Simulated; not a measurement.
Species: the lawrencium ion Lr48+. Configuration: [Kr] 4d10 4f9.

All-electron calculation, scalar-relativistic Kohn-Sham, SCAN, spin-polarised, spherical densities, finite nucleus; open shells are filled with parallel spins first (spin-orbit coupling, left out, can overturn this in heavy ions); meta-GGA in the generalised Kohn-Sham scheme; Fermi nuclear charge, rms radius 5.95 fm (estimated from 0.836 A^(1/3) + 0.57 fm). Program: a radial shooting solver on a logarithmic mesh with Libxc functionals.

Energy parts (eV):
part                       energy
total                  -981225.77
kinetic                1228390.37
electron-nucleus      -2429277.59
Hartree                 233189.64
exchange-correlation    -13528.19

Orbitals (lengths in bohr, moments of r in powers of bohr; r(max) is where P^2 peaks; r(90%) holds 90 % of the orbital's charge):
| orbital | occ. | eigenvalue (eV) | r(90%) | r(max) | <r^2> | <r> |
|---|---|---|---|---|---|---|
| 1s up | 1 | -155999.0 | 0.0215 | 0.006490 | 0.0001868 | 0.01142 |
| 1s down | 1 | -155999.0 | 0.0215 | 0.006490 | 0.0001868 | 0.01142 |
| 2s up | 1 | -32235.59 | 0.0753 | 0.04012 | 0.002744 | 0.04787 |
| 2s down | 1 | -32234.96 | 0.0753 | 0.04012 | 0.002744 | 0.04787 |
| 2p up | 3 | -25959.80 | 0.0760 | 0.03564 | 0.002638 | 0.04631 |
| 2p down | 3 | -25959.17 | 0.0760 | 0.03564 | 0.002637 | 0.04630 |
| 3s up | 1 | -9939.680 | 0.182 | 0.1145 | 0.01754 | 0.1236 |
| 3s down | 1 | -9931.598 | 0.182 | 0.1144 | 0.01752 | 0.1236 |
| 3p up | 3 | -8230.540 | 0.195 | 0.1202 | 0.01978 | 0.1305 |
| 3p down | 3 | -8220.639 | 0.195 | 0.1201 | 0.01975 | 0.1304 |
| 3d up | 5 | -7008.163 | 0.184 | 0.09898 | 0.01665 | 0.1195 |
| 3d down | 5 | -6999.510 | 0.184 | 0.09889 | 0.01661 | 0.1194 |
| 4s up | 1 | -4062.610 | 0.368 | 0.2505 | 0.07542 | 0.2587 |
| 4s down | 1 | -4046.777 | 0.369 | 0.2507 | 0.07561 | 0.2591 |
| 4p up | 3 | -3481.354 | 0.401 | 0.2713 | 0.08882 | 0.2800 |
| 4p down | 3 | -3466.962 | 0.402 | 0.2715 | 0.08910 | 0.2805 |
| 4d up | 5 | -3002.212 | 0.415 | 0.2709 | 0.09225 | 0.2839 |
| 4d down | 5 | -2987.598 | 0.416 | 0.2712 | 0.09264 | 0.2845 |
| 4f up | 7 | -2557.423 | 0.397 | 0.2257 | 0.07984 | 0.2648 |
| 4f down | 2 | -2539.913 | 0.398 | 0.2258 | 0.08032 | 0.2655 |

The highest occupied level is 4f down at -2539.9 eV. Spin moment in Bohr magnetons: 5.

Timing: the run behind this took 0.22 s (wall time) on one thread (processor not recorded).
